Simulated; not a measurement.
Reactions of `O[SiH2][SiH2]O[SiH3]`.

Isolated molecules relaxed with PBE0-D4/def2-TZVP; ΔE leaves out vibrations. CCSD(T)/CBS is the MP2 limit (def2-TZVPP, def2-QZVPP) plus CCSD(T) − MP2 in def2-TZVPP, frozen cores. This one scheme is used for every species. DFT in def2-TZVPP. Each species was taken in one conformer, which may not be the lowest.

| reaction | CCSD(T)/CBS(def2) (kJ/mol) |
| --- | --- |
| `O[SiH2][SiH2]O[SiH3]` + `[F][AlH][SH]` → `[F][AlH][S][SiH3]` + `O[SiH2][SiH2]O` | 42 |
| `O[SiH2][SiH2]O[SiH3]` + CH₃SH → `CS[SiH2]O[SiH3]` + silanol | -86 |
| `O[SiH2][SiH2]O[SiH3]` + `C=N` → `C=N[SiH2][SiH2]O` + silanol | 64 |
| `O[SiH2][SiH2]O[SiH3]` + `F[Si](S)(Cl)Cl` → `O[SiH2]S[Si](F)(Cl)Cl` + disiloxane | -95 |
| `O[SiH2][SiH2]O[SiH3]` + `O=C([SiH3])S` → `O=C([SiH3])S[SiH3]` + `O[SiH2][SiH2]O` | ? |

Task: Fill in the missing values. (Estimate.)

Result: The calculation gave: `O[SiH2][SiH2]O[SiH3]` + `O=C([SiH3])S` → `O=C([SiH3])S[SiH3]` + `O[SiH2][SiH2]O`: +40.2 kJ/mol.

Largest T1 diagnostic: 0.017, for `O=C([SiH3])S`.

Wall times of runs on species here: PBE0-D4/def2-TZVP vibrational analysis (10 runs), 7.5 s to 4 min each. They ran on 2 to 4 threads of various Arm Neoverse and Intel Xeon processors (where recorded). Some shared hosts; development build.
